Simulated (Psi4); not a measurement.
Psi4 input (wB97X-D/6-31G*):

```
memory 1500 MB

molecule {
1 2
C    -0.00057100   -0.00152500    0.99190000
C     0.00057100    0.00152500   -0.99190000
H     1.07530700    0.00252200    1.13366700
H    -0.54232600    0.92793200    1.13415900
H    -0.53493800   -0.93568200    1.13129700
H     0.53493800    0.93568200   -1.13129700
H    -1.07530700   -0.00252200   -1.13366700
H     0.54232600   -0.92793200   -1.13415900
symmetry c1
no_reorient
no_com
}

set {
  basis 6-31G*
  reference uks
  scf_type pk
  dft_radial_points 99
  dft_spherical_points 590
  e_convergence 1e-8
  d_convergence 1e-7
  maxiter 150
}

e = energy('wb97x-d')
print_out(f'\nFINAL {e:.10f} DIPOLE {variable("CURRENT DIPOLE")[0]:.6f} {variable("CURRENT DIPOLE")[1]:.6f} {variable("CURRENT DIPOLE")[2]:.6f}\n')
```

Output:

```
   => Loading Basis Set <=

    Name: 6-31G*
    Role: ORBITAL
    Keyword: BASIS
    atoms 1-2 entry C          line   111 file 6-31gs.gbs
    atoms 3-8 entry H          line    44 file 6-31gs.gbs

   => WB97X-D: Empirical Dispersion <=

    Chai and Head-Gordon Dispersion Correction
    Chai, J.-D.; Head-Gordon, M. (2010), J. Chem. Phys., 132: 6615-6620

        s6 =       1.000000

         ---------------------------------------------------------
                                   SCF
               by Justin Turney, Rob Parrish, Andy Simmonett
                          and Daniel G. A. Smith
                              UKS Reference
         ---------------------------------------------------------

  ==> Geometry <==

    Molecular point group: c1
    Full point group: Ci

    Geometry (in Angstrom), charge = 1, multiplicity = 2:

       Center              X                  Y                   Z               Mass
    ------------   -----------------  -----------------  -----------------  -----------------
         C           -0.000571000000    -0.001525000000     0.991900000000    12.000000000000
         C            0.000571000000     0.001525000000    -0.991900000000    12.000000000000
         H            1.075307000000     0.002522000000     1.133667000000     1.007825032230
         H           -0.542326000000     0.927932000000     1.134159000000     1.007825032230
         H           -0.534938000000    -0.935682000000     1.131297000000     1.007825032230
         H            0.534938000000     0.935682000000    -1.131297000000     1.007825032230
         H           -1.075307000000    -0.002522000000    -1.133667000000     1.007825032230
         H            0.542326000000    -0.927932000000    -1.134159000000     1.007825032230

  Running in c1 symmetry.

  Rotational constants: A =      2.40803  B =      0.48336  C =      0.48336 [cm^-1]
  Rotational constants: A =  72190.85809  B =  14490.68840  C =  14490.68771 [MHz]
  Nuclear repulsion =   38.633530891424691

  Charge       = 1
  Multiplicity = 2
  Electrons    = 17
  Nalpha       = 9
  Nbeta        = 8

  ==> Algorithm <==

  SCF Algorithm Type is PK.
  DIIS enabled.
  MOM disabled.
  Fractional occupation disabled.
  Guess Type is SAD.
  Energy threshold   = 1.00e-08
  Density threshold  = 1.00e-07
  Integral threshold = 1.00e-12

  ==> Primary Basis <==

  Basis Set: 6-31G*
    Blend: 6-31G*
    Number of shells: 24
    Number of basis functions: 42
    Number of Cartesian functions: 42
    Spherical Harmonics?: false
    Max angular momentum: 2

  ==> DFT Potential <==

   => LibXC <=

    Version 7.1.2
    S. Lehtola, C. Steigemann, M. J. T. Oliveira, and M. A. L. Marques,  SoftwareX 7, 1–5 (2018) (10.1016/j.softx.2017.11.002)

   => Composite Functional: WB97X-D <=

    wB97X-D Hyb-GGA Exchange-Correlation Functional

    J.-D. Chai and M. Head-Gordon,  Phys. Chem. Chem. Phys. 10, 6615–6620 (2008) (10.1039/B810189B)

    Deriv               =              1
    GGA                 =           TRUE
    Meta                =          FALSE

    Exchange Hybrid     =           TRUE
    MP2 Hybrid          =          FALSE

   => Exchange-Correlation Functionals <=

    1.0000   wB97X-D range-separated functional

   => Exact (HF) Exchange <=

    0.7780            HF,LR [omega = 0.2000]
    0.2220               HF

   => LibXC Density Thresholds  <==

    XC_HYB_GGA_XC_WB97X_D:  1.00E-14

   => Molecular Quadrature <=

    Radial Scheme          =       TREUTLER
    Pruning Scheme         =           NONE
    Nuclear Scheme         =       TREUTLER

    Blocking Scheme        =         OCTREE
    BS radius alpha        =              1
    Pruning alpha          =              1
    Radial Points          =             99
    Spherical Points       =            590
    Total Points           =         442850
    Total Blocks           =           3148
    Max Points             =            256
    Max Functions          =             42
    Weights Tolerance      =       1.00E-15

  ==> Integral Setup <==

  Using in-core PK algorithm.
   Calculation information:
      Number of atoms:                   8
      Number of AO shells:              24
      Number of primitives:             54
      Number of atomic orbitals:        42
      Number of basis functions:        42

      Integral cutoff                 1.00e-12
      Number of threads:                 1

  Performing in-core PK
  Using 1224468 doubles for integral storage.
  We computed 45048 shell quartets total.
  Whereas there are 45150 unique shell quartets.

  Computing range-separated integrals for PK
  We computed 45048 wK shell quartets total.
  Whereas there are 45150 wK unique shell quartets.

  ==> DiskJK: Disk-Based J/K Matrices <==

    J tasked:                  Yes
    K tasked:                  Yes
    wK tasked:                 Yes
    Omega:               2.000E-01
    Schwarz Cutoff:          1E-12


  Cached 100.0% of DFT collocation blocks in 0.516 [GiB].

  Minimum eigenvalue in the overlap matrix is 1.2819859287E-02.
  Reciprocal condition number of the overlap matrix is 2.1566208045E-03.
    Using symmetric orthogonalization.

  ==> Pre-Iterations <==

  SCF Guess: Superposition of Atomic Densities via on-the-fly atomic UHF (no occupation information).

   -------------------------
    Irrep   Nso     Nmo
   -------------------------
     A         42      42
   -------------------------
    Total      42      42
   -------------------------

  ==> Iterations <==

                        Total Energy        Delta E     RMS |[F,P]|

   @UKS iter SAD:   -78.82086764061238   -7.88209e+01   0.00000e+00
   @UKS iter   1:   -79.35816675013898   -5.37299e-01   4.39691e-03 ADIIS/DIIS
   @UKS iter   2:   -79.37683530487422   -1.86686e-02   1.57608e-03 ADIIS/DIIS
   @UKS iter   3:   -79.37903682318652   -2.20152e-03   4.19734e-04 ADIIS/DIIS
   @UKS iter   4:   -79.37923249894372   -1.95676e-04   8.14279e-05 DIIS
   @UKS iter   5:   -79.37924100847016   -8.50953e-06   1.99322e-05 DIIS
   @UKS iter   6:   -79.37924210846428   -1.09999e-06   4.69446e-06 DIIS
   @UKS iter   7:   -79.37924217354639   -6.50821e-08   4.03394e-07 DIIS
   @UKS iter   8:   -79.37924217402582   -4.79432e-10   5.38583e-08 DIIS
  Energy and wave function converged.

  ==> Post-Iterations <==

   Electrons on quadrature grid:
      Nalpha   =    8.9999999208 ; deviation = -7.921e-08
      Nbeta    =    7.9999999225 ; deviation = -7.747e-08
      Ntotal   =   16.9999998433 ; deviation = -1.567e-07

   @Spin Contamination Metric:   3.364782957E-03
   @S^2 Expected:                7.500000000E-01
   @S^2 Observed:                7.533647830E-01
   @S   Expected:                5.000000000E-01
   @S   Observed:                5.000000000E-01

    Orbital Energies [Eh]
    ---------------------

    Alpha Occupied:

       1A    -10.622288     2A    -10.622257     3A     -1.122999
       4A     -1.022988     5A     -0.809310     6A     -0.809307
       7A     -0.755120     8A     -0.755117     9A     -0.674977

    Alpha Virtual:

      10A     -0.189295    11A     -0.064586    12A      0.015375
      13A      0.015376    14A      0.021549    15A      0.038950
      16A      0.038951    17A      0.351521    18A      0.351523
      19A      0.374301    20A      0.408789    21A      0.425832
      22A      0.425832    23A      0.597442    24A      0.748495
      25A      0.748496    26A      0.761498    27A      0.761500
      28A      0.805068    29A      0.875431    30A      1.218473
      31A      1.340745    32A      1.340748    33A      1.584109
      34A      1.584110    35A      1.598491    36A      2.016549
      37A      2.016552    38A      2.030332    39A      2.030335
      40A      2.075973    41A      3.929521    42A      4.015331

    Beta Occupied:

       1A    -10.616980     2A    -10.616964     3A     -1.086396
       4A     -0.993542     5A     -0.800648     6A     -0.800647
       7A     -0.747673     8A     -0.747670

    Beta Virtual:

       9A     -0.377660    10A     -0.113286    11A     -0.052872
      12A      0.018603    13A      0.018603    14A      0.032126
      15A      0.044568    16A      0.044569    17A      0.356943
      18A      0.356947    19A      0.406981    20A      0.429981
      21A      0.429982    22A      0.435243    23A      0.623567
      24A      0.753151    25A      0.753153    26A      0.765394
      27A      0.765397    28A      0.821022    29A      0.890488
      30A      1.221998    31A      1.383130    32A      1.383138
      33A      1.624788    34A      1.624795    35A      1.655447
      36A      2.026650    37A      2.026658    38A      2.037631
      39A      2.037640    40A      2.134557    41A      3.956625
      42A      4.044485

    Final Occupation by Irrep:
              A
    DOCC [     8 ]
    SOCC [     1 ]
    NA   [     9 ]
    NB   [     8 ]

  @UKS Final Energy:   -79.37924217402582

   => Energetics <=

    Nuclear Repulsion Energy =             38.6335308914246909
    One-Electron Energy =                -176.6578622197009167
    Two-Electron Energy =                  67.1862689243618405
    DFT Exchange-Correlation Energy =      -8.5389182352294082
    Empirical Dispersion Energy =          -0.0022615348820385
    VV10 Nonlocal Energy =                  0.0000000000000000
    Total Energy =                        -79.3792421740258192

  UHF NO Occupations:
  HONO-2 :    7  A 1.9994833
  HONO-1 :    8  A 1.9990876
  HONO-0 :    9  A 1.0000000
  LUNO+0 :   10  A 0.0009124
  LUNO+1 :   11  A 0.0005167
  LUNO+2 :   12  A 0.0000682
  LUNO+3 :   13  A 0.0000682

Computation Completed

Properties will be evaluated at   0.000000,   0.000000,   0.000000 [a0]

Properties computed using the SCF density matrix

 Multipole Moments:

 ------------------------------------------------------------------------------------
     Multipole            Electronic (a.u.)      Nuclear  (a.u.)        Total (a.u.)
 ------------------------------------------------------------------------------------

 L = 1.  Multiply by 2.5417464519 to convert [e a0] to [Debye]
 Dipole X            :         -0.0000000            0.0000000           -0.0000000
 Dipole Y            :          0.0000000            0.0000000            0.0000000
 Dipole Z            :         -0.0000000            0.0000000           -0.0000000
 Magnitude           :                                                    0.0000000

 ------------------------------------------------------------------------------------

FINAL -79.3792421740 DIPOLE -0.000000 0.000000 -0.000000

*** Psi4 exiting successfully. Buy a developer a beer!
```

The dipole moment of an ion depends on the origin.

The geometry given is a B3LYP-D3(BJ)/def2-TZVP minimum.
